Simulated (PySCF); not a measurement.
## Frontier orbitals and the lowest excitations

Compound: (H2Al-mu-SMe)2, C₂H₁₀Al₂S₂.
Geometry (PBE0-D3(BJ)/def2-SVP, Å), atoms numbered from 1 in this order:
```xyz
16
C2H10Al2S2 angstrom
Al    -0.4980   -1.0925    1.0834
H     -0.1720   -0.8566    2.6206
H     -1.1978   -2.3699    0.4477
S     -1.6091    0.8571    0.3328
C     -1.1427    2.0887    1.6010
Al     0.1841    1.0256   -1.2005
H      0.8615    2.4382   -0.9321
H     -0.2877    0.4637   -2.6108
S      1.4538   -0.7098   -0.2059
C      1.3890   -2.0263   -1.4707
H     -2.0101    2.2348    2.2571
H     -0.2884    1.7445    2.1989
H     -0.8913    3.0328    1.1017
H      0.3661   -2.1781   -1.8376
H      2.0435   -1.7344   -2.3019
H      1.7647   -2.9520   -1.0172
```

Computed with TDDFT PBE0/def2-SVPD, vertical, gas phase, core orbitals frozen in the response (PySCF 2.14.0, density-fitted response routines).

Kohn–Sham orbitals with the atoms that hold most of them (Löwdin shares over 4%, at most four atoms; ? is withheld):

```tsv
orbital	ε (eV)	atoms
LUMO+2	-0.10	S4 18%, Al1 17%, S9 16%, Al6 14%
LUMO+1	-0.30	S4 18%, Al6 16%, Al1 15%, S9 12%
LUMO	-0.62	S9 25%, S4 14%, Al6 14%, Al1 14%
HOMO	?	?
HOMO-1	-7.91	?
HOMO-2	-8.36	Al1 22%, H3 19%, Al6 15%, H2 13%
HOMO-3	-8.43	Al6 18%, H8 14%, Al1 12%, S4 11%
```

Question: Give the leading atoms of the HOMO.

Answer: S9 (bonded to 2 Al and C) 35%; S4 (bonded to 2 Al and C) 30%; Al6 (bonded to 2 S and 2 H) 6%; Al1 (bonded to 2 S and 2 H) 5%. By element: sulfur 66%, aluminium 12%.

Question: Give the leading atoms of the HOMO-1.

Answer: S9 (bonded to 2 Al and C) 23%; S4 (bonded to 2 Al and C) 22%; Al1 (bonded to 2 S and 2 H) 12%; Al6 (bonded to 2 S and 2 H) 12%. By element: sulfur 45%, aluminium 23%.

Question: What is the HOMO energy, and the HOMO–LUMO gap?

Answer: ε(HOMO) = -7.72 eV; the gap is 7.10 eV (0.2610 hartree).

Question: The HOMO–LUMO gap is 7.10 eV. Where does the response calculation put the lowest singlet, and from which orbitals?

Answer: S1 is at 5.87 eV (f = 0.0011), 1.23 eV below the gap, made of HOMO→LUMO (95%). 

Question: One configuration dominates each of S1, S2, S3 and S4. Which, and how do the shares of the two leading atoms of either orbital change from the occupied to the empty one?

Answer: 
- S1 (5.87 eV, f 0.0011), HOMO→LUMO (95%): S9 35% → 25%, S4 30% → 14%
- S2 (6.10 eV, f 0.0012), HOMO-1→LUMO (97%): S9 23% → 25%, S4 22% → 14%
- S3 (6.25 eV, f 0.0005), HOMO→LUMO+1 (91%): S9 35% → 12%, S4 30% → 18%, Al6 6% → 16%
- S4 (6.37 eV, f 0.0011), HOMO-1→LUMO+1 (77%): S9 23% → 12%, S4 22% → 18%, Al6 12% → 16%

Orbitals of the list HOMO-3 to LUMO+2 that lie within 0.01 eV of each other are written together with a slash and their weights summed (≥ marks a lower bound); for degenerate orbitals outside that list single weights are arbitrary.

Hardware: an Arm Neoverse V1 with one thread, shared host with 64 logical CPUs at a one-minute load of 49. Cost: 4.8 min of wall time (with the writing of density and orbital grids), 1.1 GiB resident at most.

One conformer stands for the species.
